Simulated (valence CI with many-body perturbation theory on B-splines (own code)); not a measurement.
The numbers below are computed, except where a source is named.
## Hyperfine factors and g values of Bh LIX

Method: configuration interaction combined with many-body perturbation theory (CI+MBPT): three valence electrons over a frozen Dirac-Fock core [Kr] 4d10, a basis of 8 s, 8 p, 9 d, 9 f, 6 g, 3 h, 2 i functions for each j, with the one-electron correlation potential Σ1 (screened to all orders), the two-electron term Σ2, the three-electron term Σ3, Breit, model QED; selected single and double excitations, second order for the rest, scaled by the run's own slope (own B-spline code, finite nucleus).

The last digits are not significant, and no measured levels were compared; by estimate large intervals hold to a few tenths of a per cent, small ones and those within an open d or f shell to about a per cent. Core correlation moves these levels by up to 10000 cm⁻¹, and in measured spectra 5 to 20 % of such shifts remained as error; rates that hang on mixing are uncertain with them. Only levels of the ground parity were solved; by the run's estimate the other parity begins above the list, which can be wrong where configurations are misplaced. The start configuration was taken from a lighter ion of the sequence.

A/g_I is the dipole constant over the nuclear g factor μ/I (μ in nuclear magnetons, uniformly magnetised nucleus), B/Q the quadrupole constant per barn. Both hold the static response of the core; the bare values leave it out. Large factors of s and p1/2 electrons are usually good to 5 to 10 %; those of open d and f shells near neutrality can be off by tens of per cent, and small factors of p3/2, d and f electrons come from cancelling terms and can be off by a factor of two or in sign, in half-filled shells by more. B is blank for J = 1/2, where it vanishes, and for nearly pure S terms. Energies count from the lowest level.

Levels are named by their leading jj configuration (3d3/2^4 stands for four electrons in 3d with j = 3/2), which in mixed levels can hold well under half, so a name can repeat and another be missing. Letters in brackets count levels of one name in rising energy.

```csv
Level,E (eV),g,A/g_I (MHz),A/g_I bare,B/Q (MHz/b),B/Q bare
(4f5/2^3) J=9/2,0.00,0.818,24600,24200,2170,1990
(4f5/2^3) J=3/2,9.41,0.811,24800,24300,-1130,-1030
(4f5/2^3) J=5/2,15.60,0.811,24700,24300,1420,1300
(4f5/2^2 4f7/2) J=11/2 [a],32.54,0.975,18300,18700,8160,7230
(4f5/2^2 4f7/2) J=9/2 [a],37.28,0.986,18400,18900,-7740,-7050
(4f5/2^2 4f7/2) J=13/2,40.84,0.990,18100,18700,28900,25900
(4f5/2^2 4f7/2) J=5/2 [a],41.02,0.998,17100,17500,-16400,-14900
(4f5/2^2 4f7/2) J=3/2 [a],41.38,1.239,8410,10100,-9800,-9060
(4f5/2^2 4f7/2) J=7/2 [a],41.44,0.981,18500,18900,-18900,-17100
(4f5/2^2 4f7/2) J=15/2,45.11,1.005,17800,18500,49000,44000
(4f5/2^2 4f7/2) J=7/2 [b],45.92,1.062,14500,15200,8030,7020
(4f5/2^2 4f7/2) J=5/2 [b],48.44,1.074,14800,15700,18800,17200
(4f5/2^2 4f7/2) J=1/2,48.48,0.216,52700,50300,,
(4f5/2^2 4f7/2) J=3/2 [b],48.59,1.033,16900,17700,6240,5770
(4f5/2^2 4f7/2) J=11/2 [b],48.85,1.028,16400,17100,19000,16700
(4f5/2^2 4f7/2) J=9/2 [b],52.65,1.050,15500,16200,21700,19400
(4f5/2^2 4f7/2) J=7/2 [c],67.16,1.190,10600,12000,45200,40600
(4f5/2 4f7/2^2) J=13/2 [a],68.71,1.054,14700,15400,17600,15700
(4f5/2 4f7/2^2) J=9/2 [a],73.71,1.066,15000,15900,-12200,-10900
(4f5/2 4f7/2^2) J=15/2,74.96,1.071,14500,15300,34000,30400
(4f5/2 4f7/2^2) J=11/2 [a],75.14,1.095,13100,13900,2720,2120
(4f5/2 4f7/2^2) J=7/2 [a],75.46,1.070,14200,14900,-18100,-16300
(4f5/2 4f7/2^2) J=3/2 [a],76.80,1.290,4390,5970,-3340,-2880
(4f5/2 4f7/2^2) J=5/2 [a],79.67,1.164,10600,11800,-20100,-18200
(4f5/2 4f7/2^2) J=9/2 [b],79.80,1.107,12200,13000,12000,10700
(4f5/2 4f7/2^2) J=1/2,82.06,0.427,41600,39700,,
(4f5/2 4f7/2^2) J=11/2 [b],82.21,1.075,14800,15700,6100,5430
(4f5/2 4f7/2^2) J=13/2 [b],82.77,1.045,15700,16400,24100,21900
(4f5/2 4f7/2^2) J=17/2,83.85,1.049,15300,16000,63800,57400
(4f5/2 4f7/2^2) J=3/2 [b],84.81,0.996,17700,18100,16300,14500
(4f5/2 4f7/2^2) J=5/2 [b],86.43,0.966,19700,20200,-1470,-1120
(4f5/2 4f7/2^2) J=7/2 [b],88.66,1.195,7170,8140,42700,38400
(4f5/2 4f7/2^2) J=9/2 [c],92.09,1.058,15700,16600,11200,10300
(4f5/2 4f7/2^2) J=7/2 [c],95.50,1.038,17000,17900,12600,11400
(4f5/2 4f7/2^2) J=5/2 [c],106.44,0.967,20500,21100,39900,35900
(4f7/2^3) J=15/2,107.21,1.103,12300,13000,27400,24500
(4f7/2^3) J=9/2,111.62,1.120,12000,12900,-13100,-11600
(4f7/2^3) J=11/2,114.89,1.122,11900,12900,4870,4390
(4f7/2^3) J=3/2,115.51,1.107,12100,12900,-19500,-17400
(4f7/2^3) J=5/2,126.18,1.037,14200,14600,34400,30800
```

The calculation behind this took 85 s of wall time on one thread of Intel Xeon at 2.3 GHz. The host was shared with other jobs, which can slow a run.
